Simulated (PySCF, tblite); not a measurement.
C₈H₉ClGe.
Atom-mapped SMILES: `[CH:1]#[C:2][GeH2:3]/[CH:4]=[CH:5]\[C:6]([Cl:7])=[CH:8]\[CH:9]=[CH2:10]` (hydrogens: H11 on C1; H12, H13 on Ge3; H14 on C4; H15 on C5; H16 on C8; H17 on C9; H18, H19 on C10)

Structure used (GFN2-xTB), in Å, numbered top down from 1:
```xyz
19
C8H9ClGe angstrom
C     -5.4370    0.0668    0.2127
C     -4.2877    0.3552    0.0065
Ge    -2.4528    0.7830   -0.2997
C     -1.5049   -0.7113    0.5342
C     -0.1938   -0.9469    0.6321
C      0.8679   -0.1183    0.1237
Cl     0.3651    1.3073   -0.7001
C      2.1761   -0.4102    0.2667
C      3.2736    0.3763   -0.2204
C      4.5495    0.0332   -0.0471
H     -6.4463   -0.1782    0.3872
H     -2.3040    0.8819   -1.7893
H     -2.2388    2.1172    0.3529
H     -2.1686   -1.4439    0.9759
H      0.1578   -1.8407    1.1366
H      2.4294   -1.3192    0.7959
H      3.0229    1.2849   -0.7493
H      5.3551    0.6396   -0.4214
H      4.8270   -0.8675    0.4752
```

Jobs on this species (19 atoms, 106 electrons) with PySCF (density fitting) and tblite. Hardware of each: an Arm Neoverse N1 with one thread, shared host. Other jobs ran on the host; a repeat could differ by tens of per cent or more.

```json
{"level and settings": "GFN2-xTB", "work": "Hessian by finite differences", "basis functions": "–", "SCF cycles": "–", "wall time": "?"}
{"level and settings": "PBE0/pcSseg-1", "work": "shieldings, charges and field gradients, density and orbital grids written", "basis functions": "246", "SCF cycles": "13", "wall time": "2.6 min"}
{"level and settings": "GFN2-xTB", "work": "L-BFGS relaxation", "basis functions": "–", "SCF cycles": "–", "wall time": "–"}
```

Task: Fill in the missing figures.

Result: 
